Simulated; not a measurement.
`OBCl` + `BC` → `BCBCl` + H₂O  (formal exchange of groups at a B–O bond)

Gas-phase electronic energies from the program, PBE0-D4/def2-TZVP geometries. CCSD(T)/CBS adds triple-zeta CCSD(T) − MP2 to the extrapolated MP2 energy (def2 sets, frozen cores). This one scheme is used for every species. Functionals use def2-TZVPP. B3LYP here is the variant with VWN-RPA as its local correlation; programs differ in this. HSE06 is defined as in plane-wave codes. One conformer a species, not always the lowest.

`OBCl`:

Z-matrix (Å, degrees):
```
B
O 1 1.340
Cl 1 1.766 2 121.0
H 1 1.189 2 119.8 3 -180.0
H 2 0.963 1 113.9 3 -0.0
```

`BC`:

Cartesian coordinates in Å:
```
B -0.541 -0.682 0.122
C 0.453 0.495 -0.030
H -0.365 -1.716 -0.458
H -1.542 -0.562 0.770
H 1.476 0.210 -0.283
H 0.068 1.041 -0.911
H 0.450 1.216 0.789
```

`BCBCl`:

```xyz
9

B     1.212    0.545   -0.035
C    -0.188    0.236    0.567
B    -0.921   -0.736   -0.391
Cl   -2.322   -0.222   -1.303
H     1.990   -0.346   -0.219
H     1.526    1.659   -0.334
H     0.031   -0.393    1.447
H    -0.771    1.115    0.838
H    -0.556   -1.858   -0.569
```

H₂O:

```xyz
3

O     0.368    0.074    0.103
H    -0.275    0.691   -0.253
H    -0.093   -0.766    0.151
```

```
             level  ΔE (kJ/mol)  difference from CCSD(T)/CBS
          B3LYP-D4        126.9                          9.5
            B2PLYP        129.0                         11.6
            revPBE        122.7                          5.3
            r2SCAN        126.2                          8.8
             HSE06        122.5                          5.1
         CAM-B3LYP        133.9                         16.5
RPA@PBE/def2-TZVPP        120.9                          3.5
SCS-MP2/def2-QZVPP        121.7                          4.3
      HF/CBS(def2)        137.6                         20.2
     MP2/CBS(def2)        115.8                         -1.6
       CCSD(T)/CBS        117.4                            0
```

Largest T1 diagnostic among the species: 0.012.

The D4 term adds −5.4 kJ/mol with B3LYP and −3.1 kJ/mol with PBE0; it sums over pairs of atoms, weighted by their polarisabilities, and B3LYP, whose exchange is more repulsive, gets the larger term. Leaving LDA and LC-ωPBE aside and taking each functional with its dispersion term where it has one, the values, not all of them listed here, spread over 14.3 kJ/mol, from revPBE-D4 to CAM-B3LYP-D4.

CCSD(T)/CBS has its own doubt, a few kJ/mol and more with outer-core shells, so smaller differences from it don't rank the levels.

Wall-clock times of runs on species here (3 to 9 atoms): revPBE-D4/def2-TZVPP single point (4 runs), 0.2 to 2.3 s each; PBE-D4/def2-TZVPP single point (4 runs), 0.25 to 2.9 s each; B3LYP-D4/def2-TZVPP single point (4 runs), 0.25 to 5.5 s each; CCSD(T)/def2-TZVPP single point (4 runs), 0.3 to 69 s each; PBE0-D4/def2-TZVP relaxation (4 runs), 0.8 to 43 s each; PBE0-D4/def2-TZVP vibrational analysis (4 runs), 0.8 s to 2 min each. They ran on 2 threads of Arm Neoverse V1 (where recorded). Some hosts were shared with other jobs. The program was a development build.
